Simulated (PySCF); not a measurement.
Isomers of C3H13OPSi2.

All values: PBE0/def2-SVPD (PySCF) at PBE0-D3(BJ)/def2-SVP geometries, gas phase, one conformer each. Core orbitals are frozen in the response; Δα² is half the sum of the squared differences of the principal polarisabilities.

Question: Rank by mean static polarisability, highest first.
A. `[CH3:1][CH2:2][Si@@:3]([SiH3:4])([PH2:5])[O:6][CH3:7]` with C1–C2–Si3–Si4 -60°, C2–Si3–P5–H -76° and -170°, C2–Si3–O6–C7 72°
B. `[CH3:1][CH:2]([CH3:3])[O:4][Si@@H:5]([SiH3:6])[PH2:7]` with C1–C2–O4–Si5 70°, C2–O4–Si5–Si6 38°, O4–Si5–P7–H -83° and -177°
C. `[CH3:1][CH2:2][CH2:3][Si@H:4]([PH2:5])[O:6][SiH3:7]` with C1–C2–C3–Si4 -179°, C2–C3–Si4–P5 -58°, C3–Si4–P5–H -167° and -72°, C3–Si4–O6–Si7 102°

Answer: B (19.13 Å³), A (18.87 Å³), C (17.94 Å³).

Question: Rank by dipole moment, highest first.
A. `[CH3:1][CH2:2][CH2:3][Si@H:4]([PH2:5])[O:6][SiH3:7]` with C1–C2–C3–Si4 -179°, C2–C3–Si4–P5 -58°, C3–Si4–P5–H -167° and -72°, C3–Si4–O6–Si7 102°
B. `[CH3:1][CH:2]([CH3:3])[O:4][Si@@H:5]([SiH3:6])[PH2:7]` with C1–C2–O4–Si5 70°, C2–O4–Si5–Si6 38°, O4–Si5–P7–H -83° and -177°
C. `[CH3:1][CH2:2][Si@@:3]([SiH3:4])([PH2:5])[O:6][CH3:7]` with C1–C2–Si3–Si4 -60°, C2–Si3–P5–H -76° and -170°, C2–Si3–O6–C7 72°
D. `[CH3:1][O:2][Si@@:3]([CH3:4])([PH2:5])[SiH2:6][CH3:7]` with C1–O2–Si3–C4 70°, O2–Si3–P5–H 174° and 80°, O2–Si3–Si6–C7 -172°
E. `[CH3:1][CH2:2][O:3][Si@@:4]([CH3:5])([SiH3:6])[PH2:7]` with C1–C2–O3–Si4 172°, C2–O3–Si4–C5 58°, O3–Si4–P7–H -84° and -178°
F. `[CH3:1][CH:2]([CH3:3])[Si@@H:4]([PH2:5])[O:6][SiH3:7]` with C1–C2–Si4–P5 -66°, C2–Si4–P5–H 76° and 169°, C2–Si4–O6–Si7 -82°

Answer: D (1.93 D), C (1.66 D), B (1.50 D), E (1.24 D), F (1.00 D), A (0.83 D).

All values together:

```json
{"SMILES": "CCO[Si@@](C)([SiH3])P", "μ (D)": "1.24", "HOMO (eV)": "-7.00", "LUMO (eV)": "0.00", "α (Å³)": "19.06", "Δα (Å³)": "2.84", "ΔSCF removal energy (eV)": "8.70"}
{"SMILES": "CCC[Si@H](P)O[SiH3]", "μ (D)": "0.83", "HOMO (eV)": "-7.34", "LUMO (eV)": "0.01", "α (Å³)": "17.94", "Δα (Å³)": "4.03", "ΔSCF removal energy (eV)": "9.16"}
{"SMILES": "CC[Si@@]([SiH3])(P)OC", "μ (D)": "1.66", "HOMO (eV)": "-7.04", "LUMO (eV)": "-0.13", "α (Å³)": "18.87", "Δα (Å³)": "2.49", "ΔSCF removal energy (eV)": "8.72"}
{"SMILES": "CC(C)[Si@@H](P)O[SiH3]", "μ (D)": "1.00", "HOMO (eV)": "-7.29", "LUMO (eV)": "0.01", "α (Å³)": "17.77", "Δα (Å³)": "2.72", "ΔSCF removal energy (eV)": "9.05"}
{"SMILES": "CO[Si@@](C)(P)[SiH2]C", "μ (D)": "1.93", "HOMO (eV)": "-6.90", "LUMO (eV)": "-0.09", "α (Å³)": "18.81", "Δα (Å³)": "3.08", "ΔSCF removal energy (eV)": "8.56"}
{"SMILES": "CC(C)O[Si@@H]([SiH3])P", "μ (D)": "1.50", "HOMO (eV)": "-7.22", "LUMO (eV)": "-0.24", "α (Å³)": "19.13", "Δα (Å³)": "4.54", "ΔSCF removal energy (eV)": "8.95"}
```

Conformers: `[CH3:1][CH2:2][O:3][Si@@:4]([CH3:5])([SiH3:6])[PH2:7]` with C1–C2–O3–Si4 172°, C2–O3–Si4–C5 58°, O3–Si4–P7–H -84° and -178°; `[CH3:1][CH2:2][CH2:3][Si@H:4]([PH2:5])[O:6][SiH3:7]` with C1–C2–C3–Si4 -179°, C2–C3–Si4–P5 -58°, C3–Si4–P5–H -167° and -72°, C3–Si4–O6–Si7 102°; `[CH3:1][CH2:2][Si@@:3]([SiH3:4])([PH2:5])[O:6][CH3:7]` with C1–C2–Si3–Si4 -60°, C2–Si3–P5–H -76° and -170°, C2–Si3–O6–C7 72°; `[CH3:1][CH:2]([CH3:3])[Si@@H:4]([PH2:5])[O:6][SiH3:7]` with C1–C2–Si4–P5 -66°, C2–Si4–P5–H 76° and 169°, C2–Si4–O6–Si7 -82°; `[CH3:1][O:2][Si@@:3]([CH3:4])([PH2:5])[SiH2:6][CH3:7]` with C1–O2–Si3–C4 70°, O2–Si3–P5–H 174° and 80°, O2–Si3–Si6–C7 -172°; `[CH3:1][CH:2]([CH3:3])[O:4][Si@@H:5]([SiH3:6])[PH2:7]` with C1–C2–O4–Si5 70°, C2–O4–Si5–Si6 38°, O4–Si5–P7–H -83° and -177°.

Run times: 6 timed runs behind this (TDDFT PBE0/def2-SVPD; inputs of 20 atoms) took 3.1 to 8.5 min of wall time each (median 7.9 min), on one thread of various AMD EPYC, Arm Neoverse and Intel Xeon processors. The hosts were shared with other jobs, which can slow a run.
